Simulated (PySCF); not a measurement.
These are PBE-D3(BJ)/def2-TZVP // BP86-D3(BJ)/def2-SVP (PySCF) values and carry that method's errors. All species are isolated molecules in the gas phase. One relaxed conformer stands for a flexible species; it need not be the lowest. 

Reference species: [Mo(OH)6] (neutral, multiplicity 1).

The charge on the central atom (Mulliken) is 1.38 e. The LUMO is -4.23 eV.

Changed species: [Mo(OH)4(CH3)2] (2 of 6 OH replaced by CH3; the reference has 0 of 6 OH replaced by CH3).

Problem. What does the change do to the charge on the central atom (Mulliken) and LUMO?

Solution. the charge on the central atom (Mulliken) falls by 0.18 e, to 1.20 e; the LUMO increases by 0.31 eV, to -3.92 eV.
